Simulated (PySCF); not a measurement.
AlH6N, neutral, multiplicity 1. Atoms are numbered in the order given.

```xyz
8

Al     0.0000     0.0000     0.8048
H      1.3703     0.7912     1.0625
H     -1.3703     0.7912     1.0625
H      0.0000    -1.5823     1.0625
N      0.0000     0.0000    -1.2559
H     -0.8205    -0.4737    -1.6197
H      0.8205    -0.4737    -1.6197
H      0.0000     0.9474    -1.6197
```
Charge 0, spin multiplicity 1.

Coordinates come from a PBE0-D3(BJ)/def2-TZVP optimisation.

Vertical ionisation energy (IE) and electron affinity (EA) in eV. Rows of orbital energies are one-electron estimates. Where ΔSCF, EOM or ADC give a negative EA the extra electron is unbound and the value depends on the basis.

```
level                                             IE     EA
---------------------------------------------  -----  -----
−ε(HOMO), −ε(LUMO), M06-2X/def2-TZVPD (PySCF)   8.57   0.43
ADC(2)/aug-cc-pVDZ (PySCF)                     10.06  -0.12
```

### Question
Beyond the first one, list the lowest photoelectron lines from ADC(2)/aug-cc-pVDZ run with PySCF with their pole strengths (two spins summed). (Estimate from the structure and the level; the computed values follow.)

### Answer
11.94 eV (1.82), 15.12 eV (1.79), 18.11 eV (1.80), 18.11 eV (1.80).
